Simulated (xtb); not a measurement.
xtb was given this input:
```
$ xtb mol.xyz --gfn 2 --opt vtight --json

# file mol.xyz
8

Ge    -1.14835147     0.13794547    -0.01323548
Ge     1.16762361    -0.10589138     0.00689865
H     -1.87982340    -0.71379305    -1.07521934
H     -1.64043190     1.54155308    -0.28794841
H     -1.83381464    -0.29889547     1.22444604
H      1.64636936    -1.43607766     0.52472904
H      1.88976233     0.86676742     0.90104323
H      1.79597640     0.02531292    -1.36311063
```

Q: Give the dipole moment at the level GFN2-xTB run with xtb.

A: 0.00 D

Q: What is the computed total energy at the end of the optimisation (GFN2-xTB)?

A: -6.9015 Eh
